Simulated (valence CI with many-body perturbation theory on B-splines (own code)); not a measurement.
## Energy levels of Cf66+

Calculated by configuration interaction combined with many-body perturbation theory (CI+MBPT): four valence electrons over a frozen Dirac-Fock core [Ar] 3d10, radial functions for each j: 11 s, 11 p, 10 d, 8 f, 5 g, 2 h, with the one-electron correlation potential Σ1, the two-electron term Σ2, the three-electron term Σ3, Breit, model QED; selected CI, second order for the rest, scaled by the run's own slope (own B-spline code, finite nucleus).

No measured spectrum was set against this ion. As an estimate, large intervals hold to a few tenths of a per cent, small ones and those within an open d or f shell to about a per cent. Among the levels kept, up to 570 cm⁻¹ of a level comes from second order outside the variational space, and about a tenth of that is noise between levels of different J, which matters for small intervals.

Levels 1 to 45 of 173, with energies above the lowest level, (4s^2 4p1/2^2) J=0. "Leading %" is the weight of the configuration and term that name the level; weights of strongly mixed levels are sums over their largest components and can fall short, so below about 35 % the name and the second component can differ from the true leading terms, or belong to a minority configuration. In the jj column 3d3/2^4 stands for four electrons in 3d with j = 3/2. Lifetimes count E1, E2, E3, M1 and M2 decay at the calculated energies, and are blank where another channel may lead or the interval is too uncertain; long ones can be off by a factor of two.

```tsv
No.	Configuration	Term	J	E (Ry)	Leading %	Leading jj	g	Lifetime
1	4s2.4p2	3P	0	0.000	68	4s^2 4p1/2^2 (100 %)		
2	4s2.4p2	3P	1	31.985	100	4s^2 4p1/2 4p3/2 (100 %)	1.492	2.06 ns
3	4s2.4p2	1D	2	32.438	65	4s^2 4p1/2 4p3/2 (100 %)	1.160	16.2 ns
4	4s.4p3	3P°	2	44.181	48	4s 4p1/2^2 4p3/2 (99 %)	1.511	15.5 ps
5	4s.4p3	3D°	1	45.739	30	4s 4p1/2^2 4p3/2 (94 %)	1.111	234 fs
6	4s2.4p.4d	3F°	2	49.653	75	4s^2 4p1/2 4d3/2 (100 %)	0.753	20.4 ps
7	4s2.4p.4d	3D°	1	51.790	48	4s^2 4p1/2 4d3/2 (94 %)	0.843	67.4 fs
8	4s2.4p.4d	3P°	2	57.193	47	4s^2 4p1/2 4d5/2 (99 %)	1.283	809 fs
9	4s2.4p.4d	3F°	3	57.320	49	4s^2 4p1/2 4d5/2 (99 %)	1.104	1.04 ps
10	4s.4p2.4d	3D	1	61.987	47	4s 4p1/2^2 4d3/2 (100 %)	0.464	7.00 ps
11	4s.4p2.4d	3D	2	62.436	30	4s 4p1/2^2 4d3/2 (99 %)	1.115	6.96 ps
12	4s2.4p2	3P	2	64.787	65	4s^2 4p3/2^2 (99 %)	1.319	410 ps
13	4s2.4p2	1S	0	65.790	67	4s^2 4p3/2^2 (99 %)		472 ps
14	4s.4p2.4d	3D	3	69.231	37	4s 4p1/2^2 4d5/2 (98 %)	1.335	1.01 ps
15	4s.4p2.4d	3F	2	70.122	26	4s 4p1/2^2 4d5/2 (98 %)	1.036	931 fs
16	4s.4p3	3D°	2	75.618	49	4s 4p1/2 4p3/2^2 (98 %)	1.552	564 fs
17	4s2.4p.4f	3G	3	76.075	73	4s^2 4p1/2 4f5/2 (99 %)	0.815	1.26 ps
18	4s.4p3	3D°	3	76.639	98	4s 4p1/2 4p3/2^2 (98 %)	1.319	685 fs
19	4s2.4p.4f	3F	2	76.788	46	4s^2 4p1/2 4f5/2 (99 %)	0.877	1.31 ps
20	4s.4p3	3P°	0	77.244	95	4s 4p1/2 4p3/2^2 (95 %)		315 fs
21	4s.4p3	3P°	1	78.138	41	4s 4p1/2 4p3/2^2 (95 %)	1.301	181 fs
22	4s.4p3	1D°	2	78.243	70	4s 4p1/2 4p3/2^2 (92 %)	1.084	133 fs
23	4s.4p3	3S°	1	78.419	34	4s 4p1/2 4p3/2^2 (99 %)	1.336	104 fs
24	4s2.4p.4f	3D	3	78.516	52	4s^2 4p1/2 4f7/2 (98 %)	1.195	1.79 ps
25	4s2.4p.4f	3G	4	78.550	42	4s^2 4p1/2 4f7/2 (99 %)	1.076	2.32 ps
26	4s2.4p.4d	3D°	2	83.446	49	4s^2 4p3/2 4d3/2 (91 %)	1.051	75.9 fs
27	4s2.4p.4d	3F°	3	83.596	49	4s^2 4p3/2 4d3/2 (97 %)	1.075	114 fs
28	4s2.4p.4d	3P°	0	83.654	95	4s^2 4p3/2 4d3/2 (95 %)		94.7 fs
29	4s2.4p.4d	3P°	1	83.662	54	4s^2 4p3/2 4d3/2 (95 %)	1.092	89.7 fs
30	4s.4p2.4f	3F°	2	88.496	45	4s 4p1/2^2 4f5/2 (99 %)	0.643	929 fs
31	4s.4p2.4f	3F°	3	88.652	29	4s 4p1/2^2 4f5/2 (98 %)	1.057	1.16 ps
32	4s2.4p.4d	3F°	4	88.741	99	4s^2 4p3/2 4d5/2 (99 %)	1.240	1.13 ns
33	4s2.4p.4d	3P°	2	89.366	44	4s^2 4p3/2 4d5/2 (98 %)	1.222	1.33 ps
34	4p4	3P	2	90.332	58	4p1/2^2 4p3/2^2 (87 %)	1.305	163 fs
35	4s2.4p.4d	3D°	3	90.606	64	4s^2 4p3/2 4d5/2 (97 %)	1.210	454 fs
36	4s.4p2.4f	3F°	4	90.687	39	4s 4p1/2^2 4f7/2 (99 %)	1.250	2.02 ps
37	4s2.4p.4d	1P°	1	90.995	62	4s^2 4p3/2 4d5/2 (98 %)	1.070	691 fs
38	4s.4p2.4f	3F°	3	91.102	25	4s 4p1/2^2 4f7/2 (97 %)	1.011	1.76 ps
39	4p4	1S	0	91.248	56	4p1/2^2 4p3/2^2 (85 %)		166 fs
40	4s.4p2.4d	5D	1	92.957	50	4s 4p1/2 4p3/2 4d3/2 (100 %)	1.115	4.22 ps
41	4s.4p2.4d	5D	0	92.960	79	4s 4p1/2 4p3/2 4d3/2 (94 %)		1.44 ps
42	4s.4p2.4d	5F	2	93.022	43	4s 4p1/2 4p3/2 4d3/2 (94 %)	1.072	735 fs
43	4s.4p2.4d	5F	3	93.334	42	4s 4p1/2 4p3/2 4d3/2 (98 %)	1.121	3.03 ps
44	4s.4p2.4d	3G	4	94.272	33	4s 4p1/2 4p3/2 4d3/2 (97 %)	1.148	10.5 ps
45	4s.4p2.4d	3F	2	95.053	62	4s 4p1/2 4p3/2 4d3/2 (95 %)	0.924	172 fs
```

The ionisation energy to 4s2.4p 2P°_1/2 of the next ion comes out as 5100.4 eV (NIST: 5100 ± 40 eV (theoretical)). All 173 levels together are meant to be complete up to 129.178 Ry.

Run time: the run behind this took 4.4 min on one thread of Arm Neoverse N1. The host was shared with other jobs.
